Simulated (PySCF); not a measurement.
HF2 (SMILES F.[F-]), charge -1, singlet, at a GFN2-xTB geometry (in this run its highest filled SCF level lies above zero, so its values depend strongly on the basis, on diffuse functions most of all); WB97M-V/STO-3G run with PySCF.

PySCF was given this input:
```python
from pyscf import gto, scf, dft

mol = gto.M(
    atom='''
F    -0.000000   -0.000000   -1.140698
H     0.000000    0.000000    0.000000
F     0.000000    0.000000    1.140698
''',
    basis='sto-3g',
    charge=-1,
    spin=0,
    verbose=4,
)

mf = dft.RKS(mol)
mf.xc = 'wb97m_v'
mf.kernel()
```

Q: What does PySCF print? Leave out banner, timings and long lists.

A: 
```
PySCF version 2.14.0

[INPUT] verbose = 4
[INPUT] num. atoms = 3
[INPUT] num. electrons = 20
[INPUT] charge = -1
[INPUT] spin (= nelec alpha-beta = 2S) = 0
[INPUT] symmetry False subgroup None
[INPUT] Mole.unit = angstrom
[INPUT] Symbol           X                Y                Z      unit          X                Y                Z       unit  Magmom
[INPUT]  1 F      0.000000000000   0.000000000000  -1.140698000000 AA    0.000000000000   0.000000000000  -2.155606810839 Bohr   0.0
[INPUT]  2 H      0.000000000000   0.000000000000   0.000000000000 AA    0.000000000000   0.000000000000   0.000000000000 Bohr   0.0
[INPUT]  3 F      0.000000000000   0.000000000000   1.140698000000 AA    0.000000000000   0.000000000000   2.155606810839 Bohr   0.0

nuclear repulsion = 27.1385299516787
number of shells = 7
number of NR pGTOs = 33
number of NR cGTOs = 11
basis = sto-3g
ecp = {}

******** <class 'pyscf.dft.rks.RKS'> ********
method = RKS
initial guess = minao
damping factor = 0
level_shift factor = 0
DIIS = <class 'pyscf.scf.diis.CDIIS'>
diis_start_cycle = 1
diis_space = 8
diis_damp = 0
SCF conv_tol = 1e-09
SCF conv_tol_grad = None
SCF max_cycles = 50
direct_scf = True
direct_scf_tol = 1e-13
XC library pyscf.dft.libxc version 7.1.2
    S. Lehtola, C. Steigemann, M. J. T. Oliveira, and M. A. L. Marques,  SoftwareX 7, 1–5 (2018)
XC functionals = wb97m_v
    N. Mardirossian and M. Head-Gordon,  J. Chem. Phys. 144, 214110 (2016)
radial grids:
    Treutler-Ahlrichs [JCP 102, 346 (1995); DOI:10.1063/1.469408] (M4) radial grids

becke partition: Becke, JCP 88, 2547 (1988); DOI:10.1063/1.454033
pruning grids: <function nwchem_prune>
grids dens level: 3
symmetrized grids: False
atomic radii adjust function: <function treutler_atomic_radii_adjust>
** Following is NLC and NLC Grids **
NLC functional = wb97m_v
radial grids:
    Treutler-Ahlrichs [JCP 102, 346 (1995); DOI:10.1063/1.469408] (M4) radial grids

becke partition: Becke, JCP 88, 2547 (1988); DOI:10.1063/1.454033
pruning grids: <function nwchem_prune>
grids dens level: 3
symmetrized grids: False
atomic radii adjust function: <function treutler_atomic_radii_adjust>
small_rho_cutoff = 0
Set gradient conv threshold to 3.16228e-05
Initial guess from minao.
tot grids = 38336
tot grids = 38336
init E= -196.934052149328
  HOMO = -0.454983419667  LUMO = 0.366454125953222  gap/eV = 22.35245
cycle= 1 E= -197.045695027479  delta_E= -0.112  |g|= 0.334  |ddm|= 1.42
  HOMO = 0.267448736251057  LUMO = 1.03591146065442  gap/eV = 20.91094
cycle= 2 E= -197.094089806682  delta_E= -0.0484  |g|= 0.0107  |ddm|= 0.558
  HOMO = 0.239451049694924  LUMO = 1.04890969875934  gap/eV = 22.02649
cycle= 3 E= -197.094121793767  delta_E= -3.2e-05  |g|= 0.00103  |ddm|= 0.0113
  HOMO = 0.239572221354173  LUMO = 1.04948503622498  gap/eV = 22.03885
cycle= 4 E= -197.094122171236  delta_E= -3.77e-07  |g|= 8.99e-06  |ddm|= 0.00186
  HOMO = 0.239577903962876  LUMO = 1.0494784268297  gap/eV = 22.03852
cycle= 5 E= -197.094122171265  delta_E= -2.94e-11  |g|= 1.92e-07  |ddm|= 1.19e-05
  HOMO = 0.23957785222176  LUMO = 1.04947861881598  gap/eV = 22.03852
Extra cycle  E= -197.094122171265  delta_E= 1.71e-13  |g|= 1.48e-08  |ddm|= 3.78e-07
converged SCF energy = -197.094122171265
```
